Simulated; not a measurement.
All-electron atom: No+ in [Rn] 5f14 7s1.

Method: Dirac Kohn-Sham, LDA (Slater exchange, Perdew-Wang correlation), spin-unpolarised, spherical densities, finite nucleus; Fermi nuclear charge, rms radius 5.9 fm (estimated from 0.836 A^(1/3) + 0.57 fm); computed with a radial shooting solver on a logarithmic mesh with Libxc functionals.

Energy parts (eV):
total: -999794.11
kinetic: 1305240.87
electron-nucleus: -2656710.43
Hartree: 367057.60
exchange-correlation: -15382.16

Orbitals (lengths in bohr, moments of r in powers of bohr; <r^-3> diverges for s and p1/2):
| orbital | occ. | eigenvalue (eV) | <r^-3> | <r^2> | small-component weight |
|---|---|---|---|---|---|
| 1s1/2 | 2 | -149368.6 | - | 0.0001932 | 1.63e-01 |
| 2s1/2 | 2 | -29063.61 | - | 0.002792 | 3.92e-02 |
| 2p1/2 | 2 | -28186.32 | - | 0.001867 | 3.95e-02 |
| 2p3/2 | 4 | -21707.08 | 51730 | 0.003020 | 3.18e-02 |
| 3s1/2 | 2 | -7570.154 | - | 0.01818 | 1.36e-02 |
| 3p1/2 | 2 | -7155.337 | - | 0.01610 | 1.37e-02 |
| 3p3/2 | 4 | -5622.859 | 13440 | 0.02211 | 1.14e-02 |
| 3d3/2 | 4 | -4967.621 | 2418 | 0.01636 | 1.13e-02 |
| 3d5/2 | 6 | -4677.660 | 1738 | 0.01792 | 1.07e-02 |
| 4s1/2 | 2 | -2039.871 | - | 0.08263 | 5.16e-03 |
| 4p1/2 | 2 | -1844.469 | - | 0.08116 | 5.07e-03 |
| 4p3/2 | 4 | -1424.529 | 3751 | 0.1066 | 4.18e-03 |
| 4d3/2 | 4 | -1115.700 | 648.3 | 0.1032 | 3.96e-03 |
| 4d5/2 | 6 | -1042.026 | 451.4 | 0.1108 | 3.76e-03 |
| 4f5/2 | 6 | -634.6185 | 118.3 | 0.09906 | 3.42e-03 |
| 4f7/2 | 8 | -613.9041 | 109.0 | 0.1025 | 3.34e-03 |
| 5s1/2 | 2 | -476.4877 | - | 0.3337 | 1.83e-03 |
| 5p1/2 | 2 | -394.2823 | - | 0.3534 | 1.72e-03 |
| 5p3/2 | 4 | -282.9787 | 986.0 | 0.4656 | 1.38e-03 |
| 5d3/2 | 4 | -162.6864 | 147.0 | 0.5579 | 1.15e-03 |
| 5d5/2 | 6 | -146.3705 | 99.98 | 0.6041 | 1.07e-03 |
| 5f5/2 | 6 | -14.2163 | 14.17 | 1.333 | 5.84e-04 |
| 5f7/2 | 8 | -11.8741 | 12.47 | 1.470 | 5.48e-04 |
| 6s1/2 | 2 | -70.6521 | - | 1.637 | 4.36e-04 |
| 6p1/2 | 2 | -46.0498 | - | 2.049 | 3.48e-04 |
| 6p3/2 | 4 | -29.4577 | 132.3 | 3.080 | 2.28e-04 |
| 7s1/2 | 1 | -10.1041 | - | 12.80 | 5.02e-05 |

The highest occupied level is 7s1/2 at -10.104 eV. For comparison, the ionisation energy in NIST's Atomic Spectra Database is 12.93 eV (theoretical). In exact Kohn-Sham theory the highest level is minus the ionisation energy, but local and semilocal functionals leave it too shallow, through self-interaction and a potential that decays too fast; potentials with the right tail come closer. Summed over all electrons, <r^2> = 64.94 bohr^2, which gives a Langevin (diamagnetic) susceptibility term of -51.4 x 10^-6 cm^3/mol. The density falls to 0.001 e/bohr^3 at r = 4.29 bohr. The electron density at the nucleus is 1.443e+07 e/bohr^3.

Beside tabulated values, note that spin-unpolarised runs miss the spin-polarisation part of the exchange energy of open shells.

Run time: the calculation behind this took 0.27 s on one thread (processor not recorded).
